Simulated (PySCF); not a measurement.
Molecule: SMILES CC#[C][Ge@@H]([CH3])[AsH2], C$_{4}$H$_{9}$AsGe.

Geometry (Å), atoms numbered from 1 in this order:
```xyz
15

C     3.291   -0.177    0.451
C     1.913   -0.249   -0.003
C     0.759   -0.312   -0.391
Ge   -1.055   -0.334   -0.945
C    -2.112   -1.368    0.328
As   -1.937    1.927   -1.078
H     3.989   -0.414   -0.367
H     3.533    0.832    0.820
H     3.477   -0.889    1.270
H    -1.135   -0.956   -2.354
H    -2.052   -0.908    1.324
H    -1.723   -2.395    0.390
H    -3.165   -1.402    0.013
H    -0.709    2.418   -1.837
H    -1.320    2.293    0.268
```

Geometry PBE0-D3(BJ)/def2-SVP throughout; GIAO in PySCF 2.14, gas phase, one conformer, non-relativistic; equivalent atoms averaged; basis pcSseg-1.

Task: How do the absolute shieldings σ depend on the functional? (a selection of nuclei; ppm; last column core-seconds on shared hosts with different chips, so compare them loosely; the GGAs took longer than the global hybrids here, which isn't the general rule, and the cause wasn't traced)

Result: 
| functional | kind | C2 | C3 | C1 | C5 | Ge4 | As6 | H14/H15 | H7/H8/H9 | H11/H12/H13 | core-s |
| --- | --- | --- | --- | --- | --- | --- | --- | --- | --- | --- | --- |
| HF | Hartree–Fock | 73.2 | 106.1 | 186.3 | 193.2 | 1606.4 | 2000.4 | 29.73 | 29.76 | 31.27 | 17 |
| LDA | LDA | 66.0 | 88.0 | 176.6 | 179.5 | 1363.7 | 1807.7 | 28.46 | 28.90 | 30.28 | 28 |
| PBE | GGA | 70.5 | 93.5 | 173.9 | 178.5 | 1393.1 | 1814.5 | 29.09 | 29.24 | 30.67 | 33 |
| BLYP | GGA | 67.0 | 89.3 | 169.4 | 172.9 | 1364.8 | 1755.4 | 29.34 | 29.39 | 30.82 | 34 |
| BP86 | GGA | 70.4 | 93.2 | 173.4 | 177.7 | 1384.2 | 1802.1 | 29.10 | 29.30 | 30.71 | 38 |
| OPBE | GGA | 80.0 | 102.8 | 177.6 | 183.9 | 1418.2 | 1851.5 | 29.12 | 29.24 | 30.72 | 32 |
| KT2 | GGA | 79.4 | 103.6 | 176.4 | 181.7 | 1453.7 | 1865.9 | 29.08 | 29.15 | 30.65 | 35 |
| KT3 | GGA | 81.4 | 104.7 | 174.7 | 180.6 | 1445.3 | 1840.0 | 29.39 | 29.29 | 30.82 | 35 |
| B97-D | GGA | 74.4 | 96.6 | 172.4 | 176.2 | 1385.2 | 1771.8 | 29.29 | 29.42 | 30.83 | 35 |
| B3LYP | global hybrid | 68.2 | 92.6 | 173.7 | 178.0 | 1415.4 | 1813.6 | 29.36 | 29.45 | 30.87 | 29 |
| PBE0 | global hybrid | 71.7 | 97.4 | 178.5 | 184.2 | 1454.2 | 1881.6 | 29.17 | 29.34 | 30.78 | 26 |
| mPW1PW91 | global hybrid | 71.1 | 96.8 | 177.4 | 183.0 | 1447.0 | 1869.6 | 29.22 | 29.39 | 30.81 | 26 |
| WP04 | global hybrid | 67.7 | 89.2 | 164.3 | 169.4 | 1385.6 | 1717.6 | 29.84 | 29.66 | 31.04 | 26 |
| B97-2 | global hybrid | 74.6 | 99.3 | 177.2 | 182.6 | 1443.3 | 1853.2 | 29.30 | 29.43 | 30.86 | 22 |
| BHandHLYP | global hybrid | 69.7 | 97.2 | 178.9 | 184.4 | 1489.6 | 1889.1 | 29.45 | 29.52 | 30.97 | 23 |
| CAM-B3LYP | range-separated hybrid | 68.7 | 94.7 | 177.9 | 182.7 | 1438.2 | 1844.9 | 29.31 | 29.47 | 30.86 | 32 |
| wB97X-D | range-separated hybrid | 71.5 | 98.6 | 178.8 | 184.8 | 1453.9 | 1873.1 | 29.34 | 29.53 | 30.92 | 33 |
| LC-wPBE | range-separated hybrid | 71.9 | 99.5 | 183.4 | 190.2 | 1466.9 | 1902.4 | 29.27 | 29.57 | 30.89 | 38 |

Task: Which nucleus among those listed moves most, in ppm?

Result: As6 (arsenic bonded to Ge, 2 H): from 1717.6 ppm with WP04 to 2000.4 ppm with HF. The smallest spread is 0.86 ppm, at H7/H8/H9. Proton shifts span only some 12 ppm, so a few tenths of a ppm matter as much there as several ppm in carbon.

Relativistic effects, spin–orbit coupling among them, are left out; they matter for As, Ge and for the light atoms bonded to it.
